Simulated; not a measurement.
Reaction (formal hydrolysis of the In–C bond): `[OH][In]([F])[CH2]F` + H₂O → `[OH][In]([OH])[F]` + fluoromethane

Calculated with an electronic-structure code (gas phase, PBE0-D4/def2-TZVP geometries, no zero-point term in ΔE). CBS: MP2 limit from def2 TZ/QZ plus the TZ coupled-cluster correction, frozen cores. This one scheme is used for every species. Functionals use def2-TZVPP. def2 core potentials past Kr. For In outer-core shells are correlated without core-valence functions, which leaves a few kJ/mol of doubt a bond. Each species was taken in one conformer, which may not be the lowest.

`[OH][In]([F])[CH2]F`:

```xyz
8

O    -1.393   -2.058   -0.064
In   -0.006   -0.750    0.422
F     1.091   -1.525    1.838
C     0.541    1.240   -0.228
F    -0.316    1.697   -1.208
H    -1.979   -1.748   -0.759
H     0.504    1.921    0.624
H     1.559    1.223   -0.625
```

H₂O:

Cartesian coordinates in Å:
```
O 0.292 0.170 0.192
H 0.275 -0.714 -0.179
H -0.567 0.544 -0.013
```

`[OH][In]([OH])[F]`:

```xyz
6

O     1.203    0.959    0.755
In   -0.033   -0.340   -0.054
O    -1.735    0.057   -0.935
F     0.516   -2.199    0.046
H     1.976    0.524    1.127
H    -1.927    0.999   -0.939
```

`CF`:

```xyz
5

C     0.049    0.031    0.018
F    -1.065   -0.670   -0.385
H     0.219   -0.149    1.082
H    -0.117    1.097   -0.156
H     0.913   -0.309   -0.559
```

| level | ΔE (eV) |
| --- | --- |
| ωB97M-V | -0.48 |
| B2PLYP | -0.55 |
| r2SCAN | -0.50 |
| HF/CBS(def2) | -0.69 |

Question: What does CCSD(T)/CBS give? (Best estimate.)

Answer: Computed: -0.52 eV. The listed levels differ from it by 0.04, -0.03, 0.02, -0.17 eV.

Largest T1 diagnostic among the species: 0.017.

In def2-TZVPP, CCSD(T) changes the Hartree–Fock value by +0.16 eV (the triples alone add +0.01 eV) and MP2 changes it by +0.14 eV.

CCSD(T)/CBS has its own doubt, a few kJ/mol and more with outer-core shells, so smaller differences from it don't rank the levels.

Wall-clock times of runs on species here (3 to 8 atoms): PBE0-D4/def2-TZVPP single point (4 runs), 0.2 to 2.5 s each on 2 to 4 threads; wB97M-V/def2-TZVPP single point (4 runs), 0.55 to 8.5 s each on 2 to 4 threads; PBE0-D4/def2-TZVP vibrational analysis (3 runs), 0.8 to 67 s each on 2 threads; CCSD(T)/def2-TZVPP single point (4 runs), 0.3 s to 2.2 min each on 2 to 4 threads. The processor was Intel Xeon Platinum 8375C (where recorded). Some hosts were shared, so the times are rough. The program was a development build.
